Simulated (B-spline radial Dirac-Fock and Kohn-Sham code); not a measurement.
**Magnetic form factor of the 5f shell of Cm⁺**

System: curium as Cm⁺, configuration [Rn] 5f7 7s1 7p1 (not the ground configuration).

Calculated with a radial atomic solver, using relativistic Hartree-Fock (Dirac-Fock) wave functions, averaged over the configuration. ⟨j_K⟩ is the integral of the 5f radial density with the spherical Bessel function j_K(4πsr), s = sin θ/λ.

```
s (Å⁻¹)     ⟨j0⟩     ⟨j2⟩    ⟨j4⟩    ⟨j6⟩
      0   1.0000   0.0000  0.0000  0.0000
   0.05   0.9689   0.0123  0.0001  0.0000
   0.07   0.9401   0.0236  0.0003  0.0000
   0.08   0.9226   0.0303  0.0005  0.0000
    0.1   0.8823   0.0456  0.0011  0.0000
   0.13   0.8106   0.0717  0.0029  0.0001
   0.16   0.7296   0.0997  0.0059  0.0003
    0.2   0.6149   0.1358  0.0123  0.0009
   0.25   0.4732   0.1738  0.0239  0.0026
   0.31   0.3213   0.2033  0.0414  0.0063
   0.39   0.1654   0.2139  0.0663  0.0145
   0.49   0.0463   0.1920  0.0916  0.0282
   0.61  -0.0136   0.1412  0.1065  0.0452
   0.76  -0.0208   0.0765  0.1023  0.0607
   0.96   0.0031   0.0202  0.0748  0.0665
    1.2   0.0227  -0.0032  0.0378  0.0560
    1.5   0.0223  -0.0006  0.0090  0.0337
```

Radial moments of the shell: ⟨r²⟩ = 1.722, ⟨r⁴⟩ = 6.009, ⟨r⁶⟩ = 39.92 in powers of bohr.
